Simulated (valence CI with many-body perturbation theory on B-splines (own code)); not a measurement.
The numbers below are computed, except where a source is named.
Ts⁷⁵⁺: what each term of the Hamiltonian does

Level of theory: configuration interaction combined with many-body perturbation theory (CI+MBPT): six valence electrons over a frozen Dirac-Fock core [Kr], radial functions for each j: 7 s, 7 p, 8 d, 6 f, 4 g, 1 h, with the one-electron correlation potential Σ1 (screened to all orders), the two-electron term Σ2, the three-electron term Σ3, Breit, model QED; selected single and double excitations, second order for the rest, scaled by the run's own slope (own B-spline code, finite nucleus).

The last digits are not significant, and no measured levels were compared; by estimate large intervals hold to a few tenths of a per cent, small ones and those within an open d or f shell to about a per cent. Among the levels kept, up to 480 cm⁻¹ of a level comes from second order outside the variational space, and about a tenth of that is noise between levels of different J, which matters for small intervals. The list stops below the first excitations out of the core. Only levels of the ground parity were solved; by the run's estimate the other parity begins above the list, which can be wrong where configurations are misplaced. The start configuration was taken from a lighter ion of the sequence.

Each rung adds one term. CI alone is the Dirac-Coulomb CI over the frozen core; QED comes last and gives the full result, which names the levels. Energies are above (4d3/2^4 4d5/2^2) J=4 on the same rung, in eV.

Levels are named by their leading jj configuration (3d3/2^4 stands for four electrons in 3d with j = 3/2), which in mixed levels can hold well under half, so a name can repeat and another be missing. Letters in brackets count levels of one name in rising energy.

| Level | CI alone |
| --- | --- |
| (4d3/2^4 4d5/2^2) J=2 | 5.72 |
| (4d3/2^4 4d5/2^2) J=0 | 20.50 |
| (4d3/2^3 4d5/2^3) J=3 [a] | 188.73 |
| (4d3/2^3 4d5/2^3) J=4 [a] | 189.19 |
| (4d3/2^3 4d5/2^3) J=1 [a] | 192.11 |
| (4d3/2^3 4d5/2^3) J=5 | 196.19 |
| (4d3/2^3 4d5/2^3) J=6 | 197.10 |
| (4d3/2^3 4d5/2^3) J=2 [a] | 200.68 |
| (4d3/2^3 4d5/2^3) J=3 [b] | 202.26 |
| (4d3/2^3 4d5/2^3) J=0 | 207.56 |
| (4d3/2^3 4d5/2^3) J=1 [b] | 212.20 |
| (4d3/2^3 4d5/2^3) J=4 [b] | 213.34 |
| (4d3/2^3 4d5/2^3) J=3 [c] | 213.60 |
| (4d3/2^3 4d5/2^3) J=2 [b] | 214.03 |

**Question.** What do these energies become with core correlation, Breit and QED?

**Answer.** (4d3/2^4 4d5/2^2) J=2 6.01 (+0.286); (4d3/2^4 4d5/2^2) J=0 21.37 (+0.870); (4d3/2^3 4d5/2^3) J=3 [a] 188.02 (-0.709); (4d3/2^3 4d5/2^3) J=4 [a] 188.09 (-1.101); (4d3/2^3 4d5/2^3) J=1 [a] 191.76 (-0.348); (4d3/2^3 4d5/2^3) J=5 194.17 (-2.016); (4d3/2^3 4d5/2^3) J=6 194.49 (-2.605); (4d3/2^3 4d5/2^3) J=2 [a] 199.50 (-1.178); (4d3/2^3 4d5/2^3) J=3 [b] 200.81 (-1.448); (4d3/2^3 4d5/2^3) J=0 206.23 (-1.326); (4d3/2^3 4d5/2^3) J=1 [b] 211.34 (-0.856); (4d3/2^3 4d5/2^3) J=4 [b] 211.58 (-1.756); (4d3/2^3 4d5/2^3) J=3 [c] 212.16 (-1.438); (4d3/2^3 4d5/2^3) J=2 [b] 212.80 (-1.235).

**Question.** How does the ionisation energy move along the ladder, and which term matters most?

**Answer.** CI alone 5932.4, + Σ1 5935.3, + Σ2 5940.5, + Σ3 5940.2, + Breit 5935.8, + QED 5935.7 eV. The largest step is Σ2, 5.2 eV.

Cost: the calculation behind this needed 14 min of wall time on one thread of Intel Xeon at 2.3 GHz. The host was shared with other jobs.
